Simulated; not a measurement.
Reactions of `COC(=O)CC(=O)C(F)(F)F`.

Program: an electronic-structure code. Geometries: PBE0-D4/def2-TZVP. ΔE: electronic, gas phase. CCSD(T)/CBS is the MP2 limit (def2-TZVPP, def2-QZVPP) plus CCSD(T) − MP2 in def2-TZVPP, frozen cores. This one scheme is used for every species, atoms too. For atomizations the MP2-based limit and the directly extrapolated one differ by several kJ/mol either way, and by 10 to 25 for some Ge, Se and Sn compounds, so smaller differences from it don't rank the levels. Functionals use def2-TZVPP. No spin–orbit coupling; open shells (•) take unrestricted orbitals. Spin–orbit coupling would lower the free atoms: a little for C, F, O. def2 core potentials past Kr. Bonds to Te are less sure, by a few kJ/mol each and by 10 to 20 or more in all where they break to atoms, as the def2 sets lack core-valence functions. One conformer a species, not always the lowest.

```csv
reaction,B2PLYP (kJ/mol),MP2/CBS(def2) (kJ/mol),PBE0-D4 (kJ/mol),CCSD(T)/CBS(def2) (kJ/mol)
`COC(=O)CC(=O)C(F)(F)F` + H₂ → `COC(=O)CC=O` + `FC(F)F`,-67,-56,-60,-58
`COC(=O)CC(=O)C(F)(F)F` + H₂ → `O=CCC(=O)C(F)(F)F` + CH₃OH,27,31,32,27
`COC(=O)CC(=O)C(F)(F)F` + `CCC` → `COC(=O)CC(=O)C(C)C` + `FC(F)F`,-30,-40,-34,-34
`COC(=O)CC(=O)C(F)(F)F` + `C=C(F)CF` → `FC/C(F)=C\C(F)(F)F` + `COC(=O)CC=O`,-1,1,-1,2
`COC(=O)CC(=O)C(F)(F)F` + `CC=O` → `CC(=O)CC(=O)C(F)(F)F` + `COC=O`,-5,-6,-5,-5
`COC(=O)CC(=O)C(F)(F)F` + H₂O → `O=C(O)C(F)(F)F` + `COC(C)=O`,-51,-33,-50,-34
`COC(=O)CC(=O)C(F)(F)F` + CH₄ → `CC(=O)CC(=O)C(F)(F)F` + CH₃OH,67,61,66,60
`COC(=O)CC(=O)C(F)(F)F` + HCl → `O=C(Cl)C(F)(F)F` + `COC(C)=O`,-1,6,0,11
`COC(=O)CC(=O)C(F)(F)F` + `OB(O)[TeH]` → `OB(O)[Te]C(F)(F)F` + `COC(=O)CC=O`,6,6,8,8
`COC(=O)CC(=O)C(F)(F)F` → 5 C• + 3 F• + 5 H• + 3 O•,6951,7290,7089,7015
```

Largest T1 diagnostic: 0.015, for `COC(=O)CC=O`.

Wall-clock times of runs on species here (2 to 22 atoms): PBE0-D4/def2-TZVPP single point (21 runs), 0.05 to 11 s each on 2 to 4 threads, plus one NVIDIA H100 GPU for 6 of the runs; PBE0-D4/def2-TZVP vibrational analysis (19 runs), 0.15 s to 5.3 min each on 2 to 4 threads, plus one NVIDIA H100 GPU for 5 of the runs. They ran on various AMD EPYC and Arm Neoverse processors (where recorded). Some hosts and some GPUs were shared, and the program was a development build.
